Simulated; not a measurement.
Species: the radon ion Rn12+. Configuration: [Xe] 4f14 5d6 (the NIST ground configuration). Calculated with a radial shooting solver on a logarithmic mesh with Libxc functionals: scalar-relativistic Kohn-Sham, BLYP, spin-polarised, spherical densities, finite nucleus; open shells are filled with parallel spins first (spin-orbit coupling, left out, can overturn this in heavy ions); Fermi nuclear charge, rms radius 5.6915 fm.

Unscreened Slater integrals over Kohn-Sham orbitals (hartree). They are taken over the spin-up orbitals.

| integral | value |
|---|---|
| F0(5d,5d) | 0.92478 |
| F2(5d,5d) | 0.49641 |
| F4(5d,5d) | 0.34012 |
| F0(5d,5p) | 0.98699 |
| F2(5d,5p) | 0.52118 |
| G1(5d,5p) | 0.64840 |
| G3(5d,5p) | 0.41095 |
| F0(5d,5s) | 1.0256 |
| G2(5d,5s) | 0.45899 |
| F0(5p,5p) | 1.0688 |
| F2(5p,5p) | 0.58055 |
| F0(5p,5s) | 1.1223 |
| G1(5p,5s) | 0.75318 |
| F0(5s,5s) | 1.1887 |

Derived for the open shells (J is the average intra-shell exchange parameter used in DFT+U). 5d: Racah B = F2/49 - 5 F4/441 = 0.006275 hartree, C = 35 F4/441 = 0.02699 hartree, C/B = 4.30, F4/F2 = 0.685, J = (F2 + F4)/14 = 0.05975 hartree.

The calculation behind this took 0.26 s of wall time on one thread (processor not recorded).
